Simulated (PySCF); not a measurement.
# NQR parameters of `[H][Pd]([H])(<-[C-]#[N+]C)<-[C-]#[N+]C`, C4H8N2Pd

Cartesian coordinates in Å; atom numbers follow the order of the lines, from 1:
```xyz
15

Pd    1.1122    1.2019   -0.0631
H     2.6580    1.5058   -0.1689
H     1.2823    2.7706   -0.1148
C    -0.8682    1.3976    0.0492
N    -2.0155    1.6200    0.1007
C    -3.3798    1.9471    0.1509
H    -3.6756    2.1757    1.1855
H    -3.9896    1.1068   -0.2130
H    -3.5814    2.8288   -0.4756
C     1.4689   -0.7596   -0.0450
N     1.7797   -1.8873   -0.0563
C     2.2058   -3.2247   -0.0732
H     2.8447   -3.4070   -0.9503
H     1.3413   -3.9037   -0.1173
H     2.7845   -3.4482    0.8353
```

Method: field gradients with picture change at PBE0/pcSseg-1 (x2c-TZVPall-2c with s functions decontracted on Pd), two-component X2C with spin–orbit coupling (screened-nuclear two-electron part), isolated molecule, finite nuclei, structure from PBE0-D3(BJ)/def2-SVP; PySCF 2.14.0.

Quadrupole moments (barn): 105Pd 0.66, 14N 0.02044. Density functionals give field gradients at transition metals only roughly, most of all for d10 centres.

Problem. Give Vzz, the asymmetry η and eQq/h.

Solution. 
```tsv
nucleus	atoms	Vzz (au)	η	eQq/h (MHz)
105Pd	Pd1	1.667	0.53	258.5
14N	N5/N11	0.239	0.55	1.15
```

Problem. What do the heavy atoms' gradients become without picture change?

Solution. 
```csv
atoms,with picture change,without
Pd1,1.667,2.142
```

Vzz in au. Without picture change the untransformed operator acts on decoupled orbitals, whose amplitude near the nucleus is too large.

Time and hardware: the PySCF run behind this (15 atoms in its input) took 3.4 min of wall time on one thread of Intel Xeon Platinum 8488C, with a peak memory of 1.5 GiB. The host was shared with other jobs, which can slow a run.
